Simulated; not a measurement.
Consider the formal exchange of groups at a C–O bond: `FBOCF` + `C=CF` → `F/C=C\CF` + `OBF`.

Program: an electronic-structure code. Geometries: PBE0-D4/def2-TZVP. ΔE: electronic, gas phase. CBS: MP2 limit from def2 TZ/QZ plus the TZ coupled-cluster correction, frozen cores. This one scheme is used for every species. DFT in def2-TZVPP. Each species was taken in one conformer, which may not be the lowest.

| level | ΔE (eV) |
| --- | --- |
| PBE0-D4 | -0.32 |
| HF/def2-QZVPP | -0.20 |

Task: What does CCSD(T)/CBS give? (Estimate.)

Result: the program gave: -0.33 eV. The listed levels differ from it by 0.01, 0.13 eV.

Largest T1 diagnostic among the species: 0.013.

At CCSD(T), def2-SVP lies +0.05 eV from the extrapolated value and def2-TZVPP +0.03 eV. Leaving LDA and LC-ωPBE aside and taking each functional with its dispersion term where it has one, the values, not all of them listed here, spread over 0.05 eV, from revPBE-D4 to BHLYP-D4.

CCSD(T)/CBS has its own doubt, a few kJ/mol and more with outer-core shells, so smaller differences from it don't rank the levels.

Wall times of runs on species here (5 to 9 atoms): revPBE-D4/def2-TZVPP single point (4 runs), 0.9 to 3.8 s each; PBE0-D4/def2-TZVP vibrational analysis (4 runs), 30 s to 3.1 min each. They ran on 2 threads of Arm Neoverse N1 (where recorded). Some hosts were shared, so the times are rough. The program was a development build.
